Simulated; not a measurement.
The numbers below are computed, except where a source is named.
Rg I, configuration [Hg] 5f14 6p4 6d10 7s1 7d2 (a chosen configuration; the ground configuration is not known). Code: a radial shooting solver on a logarithmic mesh with Libxc functionals. Model: Dirac Kohn-Sham, HCTH/407, spin-unpolarised, spherical densities, finite nucleus; open shells fill j = l - 1/2 first; Fermi nuclear charge, rms radius 6.05 fm (estimated from 0.836 A^(1/3) + 0.57 fm).

Normalised radial functions P(r) = r R(r) (large component), r in bohr:

```
   r/bohr * 6p3/2 (the largest magnitude, 1.08, reaches the edge; | marks zero)
  0.00107                             *
 0.001509                             *
 0.002146                             *
 0.003027                             |*
  0.00427                             |*
 0.006071                             | *
 0.008564                             | *
  0.01208                             |   *
  0.01704                             |    *
  0.02423                             |     *
  0.03418                             |   *
  0.04821                             *
    0.068                        *    |
  0.09669                      *      |
   0.1364                             *
   0.1924                             |         *
   0.2714                             |    *
   0.3859                 *           |
   0.5443                  *          |
   0.7678                             |           *
    1.092                             |                          *
     1.54                             |                   *
    2.172                             |      *
    3.064                             |*
    4.357                             *
    6.146                             *
    8.669                             *
    12.23                             *
    17.39                             *
    24.53                             *
```

6p3/2: eigenvalue -65.002 eV, 4 radial nodes at r = 0.0491, 0.136, 0.303, 0.651 bohr, <r> = 1.24 bohr, 90 % of the charge inside 1.77 bohr.

Timing: the run behind this needed 0.28 s of wall time on one thread (processor not recorded).
